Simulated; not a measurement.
**Worked example: the barrier**

An elementary step of CH$_{10}$FNSi, closed shell (CH₆Si ([CH3][SiH3]) + NH₃ + HF → SiH₃F ([F][SiH3]) + CH₄ + NH₃; bonds formed: Si1–F7, C2–H8, H6–N9; bonds broken: Si1–C2, H6–F7, H8–N9). “Start” is the structure reached by relaxing down from the saddle towards the reactants; PBE0-D4/def2-TZVP structures. The saddle:

Si1  (-1.392, -0.037, -0.171)
C2  (0.074, 0.088, 1.318)
H3  (-1.123, -0.761, -1.464)
H4  (-1.772, -1.293, 0.610)
H5  (-2.700, 0.663, 0.005)
H6  (1.093, 0.640, -1.477)
F7  (-0.670, 1.404, -0.790)
H8  (0.740, -0.138, 0.048)
N9  (1.505, -0.143, -0.968)
H10  (0.853, 0.845, 1.475)
H11  (0.301, -0.834, 1.854)
H12  (-0.791, 0.528, 1.839)
H13  (1.398, -0.990, -1.514)
H14  (2.483, 0.027, -0.765)
(Å)

Basis: def2-TZVPP and def2-QZVPP; cores frozen in the correlated methods.

Energies in eV:

| quantity | saddle | start |
| --- | --- | --- |
| Hartree–Fock, triple zeta (X = 3) | -13239.17940 | -13241.68694 |
| Hartree–Fock, quadruple zeta (X = 4) | -13239.69940 | -13242.19474 |
| MP2 correlation, X = 3 | -23.39586 | -22.68646 |
| MP2 correlation, X = 4 | -25.15504 | -24.42607 |
| CCSD(T) correlation, X = 3 | -25.46734 | -24.82835 |

**Question.** Work out the barrier at the basis limit: extrapolate Hartree–Fock as E(X) = E∞ + A exp(−7.88 √X) and the MP2 correlation as E(X) = E∞ + B X^−2.97 (the exponents that Neese and Valeev fitted for def2-TZVPP and QZVPP), then add CCSD(T) − MP2 in triple zeta.

**Answer.** Each step is linear, so take the differences first (saddle − start): Hartree–Fock 2.50754 (X = 3) and 2.49534 (X = 4); MP2 correlation -0.70940 and -0.72897; CCSD(T) correlation -0.63899.
Two points give E∞ = E(4) + w [E(4) − E(3)], with w = 1/(exp(7.88 (2 − √3)) − 1) = 0.1377 for Hartree–Fock and w = 1/((4/3)^2.97 − 1) = 0.7407 for the correlation.
Hartree–Fock: 2.49534 + 0.1377 × (-0.01220) = 2.4937 eV.
MP2 correlation: -0.72897 + 0.7407 × (-0.01957) = -0.7435 eV.
CCSD(T) − MP2: -0.63899 − (-0.70940) = 0.0704 eV.
Sum: 2.4937 + (-0.7435) + 0.0704 = 1.8206 eV, or 41.98 kcal/mol. Plain CCSD(T) in triple zeta gives 1.8686 eV, so the larger basis shifts the result by -0.0480 eV.

T1 diagnostic: at most 0.011.

Labels in which every atom is bracketed show which atoms are joined, not bond orders.

For scale, one of the runs: CCSD(T)/def2-TZVPP, 275 basis functions, launched by `dft run in.yaml --threads 8 --pin off --events-out ev --progress --plain --max-ram 19148MiB`. Hardware: 8 CPU threads of an Intel Xeon Platinum 8375C, shared host. Wall time 65 s; peak host memory 7.6 GiB.
